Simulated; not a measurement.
PBE against CCSD(T) for [CaF]+. Each level is taken at its own relaxed geometries (where no basis is named, def2-TZVP; correlated levels with the program's default frozen cores; DFT functionals carry a dispersion term only where D3 is named; B3LYP without a tag has the VWN-RPA local term).

The structure compared is the lowest at CCSD(T) among those that both levels reach and that pass the checks made (modes over 15 cm⁻¹, clear bonding, no singlet with degenerate open orbitals and, where defined, T1 under 0.022 for singlets or 0.03 for open shells and <S²> within 0.1 of the pure value). Its geometry at PBE:

```xyz
2

Ca    -0.4519    -0.4436    -0.6916
F      0.4519     0.4436     0.6916
```
Charge +1, spin multiplicity 1.

```json
[
 {"quantity": "mean F–Ca bond of the singlet (Å)", "B3LYP/6-31G*": "1.857", "PBE": "1.875", "r2SCAN": "1.872", "r2SCANh": "1.871", "B3LYP (VWN5)": "1.882", "PBE0": "1.870", "CCSD(T)": "___"},
 {"quantity": "highest mode of the singlet (cm⁻¹)", "B3LYP/6-31G*": "732", "PBE": "681", "r2SCAN": "693", "r2SCANh": "696", "B3LYP (VWN5)": "685", "PBE0": "694", "CCSD(T)": "___"}
]
```

Problem. Estimate the withheld CCSD(T) values from the levels shown.

Solution. 
- mean F–Ca bond of the singlet (Å), CCSD(T): 1.905
- highest mode of the singlet (cm⁻¹), CCSD(T): 669

PBE − CCSD(T): mean F–Ca bond of the singlet (Å) -0.030; highest mode of the singlet (cm⁻¹) +13.

Singlets are restricted at CCSD(T). Singlets are unrestricted at B3LYP/6-31G*, PBE, r2SCAN, r2SCANh, B3LYP (VWN5), PBE0. CCSD(T) started from a stationary point reached with r2SCANh/def2-TZVP. Multiplicity 3 is left out (a loose contact at CCSD(T)). 

CCSD(T) is a level with limits of its own, so these are differences from it and not errors. Atoms up to krypton are treated without relativity. Differences are taken before rounding.
CCSD(T): Frozen core orbitals: 6, fewer than the noble-gas cores hold.
Bonds are judged by distance (1.2 times the sum of covalent radii, 1.32 for bridging hydrogen, 1.5 where pieces are held stiffly; atoms across a flat four-ring of two O, N, S or halogen bridges, and doubly bridged s-block atoms, are not joined).
